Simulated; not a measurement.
Isoelectronic series with 24 electrons, each ion in its NIST ground configuration. Method: Dirac Kohn-Sham, PBE, spin-unpolarised, spherical densities, finite nucleus; open shells fill j = l - 1/2 first; Fermi nuclear charge, rms radius of each element as measured or else 0.836 A^(1/3) + 0.57 fm; computed with a radial shooting solver on a logarithmic mesh with Libxc functionals. Total energies (hartree) and mean radii <r> (bohr) (* marks an orbital that is empty in some or all of the ions):

| ion | configuration | E (hartree) | 4p1/2* | 4s1/2* | 3d5/2 | 3d3/2 |
|---|---|---|---|---|---|---|
| Au55+ | [Ar] 3d6 | -16324.7167 | 0.3342 | 0.3408 | 0.1592 | 0.1551 |
| Po60+ | [Ar] 3d6 | -18813.7376 | 0.3060 | 0.3127 | 0.1477 | 0.1433 |
| Ac65+ | [Ar] 3d6 | -21537.0918 | 0.2813 | 0.2881 | 0.1377 | 0.1331 |
| Pu70+ | [Ar] 3d6 | -24515.6427 | 0.2594 | 0.2662 | 0.1290 | 0.1241 |
| Es75+ | [Ar] 3d6 | -27778.5062 | 0.2397 | 0.2465 | 0.1212 | 0.1161 |
| Rf80+ | [Ar] 3d6 | -31357.6252 | 0.2219 | 0.2286 | 0.1144 | 0.1090 |
| Mt85+ | [Ar] 3d6 | -35298.7601 | 0.2055 | 0.2122 | 0.1082 | 0.1025 |

Time and hardware: 7 timed runs behind this took 0.08 to 0.09 s of wall time each (median 0.09 s), on one thread (processor not recorded).
